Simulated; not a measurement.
Species: Cm3+. Configuration: [Hg] 5f9 6p4 (not the ground configuration). Calculated with a radial shooting solver on a logarithmic mesh with Libxc functionals: Dirac Kohn-Sham, PBE, spin-unpolarised, spherical densities, point nucleus; open shells fill j = l - 1/2 first.

Radial electron density D(r) = 4 pi r^2 rho(r):

```
   r/bohr * D(r) (the largest magnitude, 187, reaches the edge; | marks zero)
 0.000715 |     *
0.0009768 |       *
 0.001334 |           *
 0.001823 |                *
 0.002491 |                       *
 0.003403 |                              *
 0.004649 |                                     *
 0.006351 |                                           *
 0.008676 |                                            *
  0.01185 |                                         *
  0.01619 |                                      *
  0.02212 |                                         *
  0.03022 |                                                  *
  0.04129 |                                                      *
   0.0564 |                                               *
  0.07706 |                                             *
   0.1053 |                                                     *
   0.1438 |                                             *
   0.1965 |                                 *
   0.2684 |                                       *
   0.3667 |                           *
    0.501 |             *
   0.6844 |            *
    0.935 |       *
    1.277 |   *
    1.745 | *
    2.384 |*
    3.257 *
     4.45 *
    6.079 *
```

D(r) has 4 maxima, at r = 0.00807, 0.0397, 0.111, 0.273 bohr, and minima at 0.0170, 0.0694, 0.195 bohr, inside which lie 2.10, 10.82, 30.17 electrons.

Cost: the calculation behind this took 0.33 s of wall time on one thread (processor not recorded).
